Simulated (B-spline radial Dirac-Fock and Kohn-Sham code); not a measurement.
Cross section and asymmetry of the 6p3/2 subshell of Pa⁴⁺

System: the Pa⁴⁺ ion, [Rn] 5f1. The computed 6p3/2 threshold is 59.14 eV; without correlation, outer thresholds are uncertain by 1 to 2 eV. With an open shell the threshold is an average over the terms of the final ion.

Input file task.json (cfg lists n, l and occupation; rrms is the nuclear radius in fm):

```json
{"items": [{
  "Z": 91,
  "q": 4,
  "cfg": [[1, 0, 2], [2, 0, 2], [2, 1, 6], [3, 0, 2], [3, 1, 6], [3, 2, 10], [4, 0, 2], [4, 1, 6], [4, 2, 10], [4, 3, 14], [5, 0, 2], [5, 1, 6], [5, 2, 10], [5, 3, 1], [6, 0, 2], [6, 1, 6]],
  "A": 231,
  "rrms": 5.6995,
  "do": ["binding", "quiet", "photo", "scan"],
  "hv": [60, 100, 400, 600, 1486.9, 1650.0, 1920.0, 1970.0, 2270.0, 2860.0, 6000, 8047.8, 16600.0, 17300.0, 59700.0, 80000]
}]}
```

Launch: `python xray_run.py task.json out`

Model: the independent-particle Dirac-Slater model, thresholds from Dirac-Fock. Program: an atomic code on a B-spline grid. Interchannel coupling and autoionising resonances are not included, so magnitudes near threshold are approximate.

Task: How do σ and β run from threshold to 400 eV kinetic energy?

Result: The cross section shows no minimum in this range. It is largest at the lowest energy, 1.17 Mb. β ranges from -0.34 (at 83.7 eV) to 1.53.

```tsv
kinetic energy (eV)	σ (Mb)	β
1.5	1.17	1.53
2.3	1.12	1.49
3.7	1.05	1.43
5.7	0.951	1.34
9.0	0.819	1.20
14.0	0.663	0.98
21.9	0.503	0.67
34.2	0.348	0.24
53.5	0.228	-0.17
83.7	0.147	-0.34
130.9	0.0944	-0.25
204.6	0.0612	0.00
319.9	0.0401	0.37
```
